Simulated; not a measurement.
Exchange energies: the exact (Fock) value of the Kohn-Sham orbitals and density-functional approximations, in hartree. Species: Ca2+ [Ar]; Ce4+ [Xe]; Si2+ [Ne] 3s2. All-electron calculation, non-relativistic Kohn-Sham, PBE, spin-polarised, spherical densities, point nucleus. Program: a radial shooting solver on a logarithmic mesh with Libxc functionals. Every spin shell is full or empty, so the densities are truly spherical. Functionals are evaluated on that one density, not self-consistently.

functional,Ca2+,Ce4+,Si2+
exact,-34.9360,-198.574,-19.7436
LDA,-32.337,-189.44,-18.099
PBE,-34.737,-197.74,-19.653
PBEsol,-33.776,-194.28,-19.039
revPBE,-34.862,-197.99,-19.745
PW91,-34.886,-198.56,-19.734
OPTX,-34.986,-201.31,-19.750
AM05,-32.637,-190.03,-18.320
SOGGA,-33.763,-194.26,-19.029
G96,-34.970,-199.31,-19.769
EV93,-35.225,-197.81,-20.064
MS2,-34.931,-197.34,-19.788
Tao-Mo,-34.842,-196.93,-19.748
TASK,-33.924,-194.26,-19.143
MVS,-34.875,-198.67,-19.696

Timing: 3 timed runs behind this needed 0.13 to 0.24 s of wall time each, on one thread (processor not recorded).
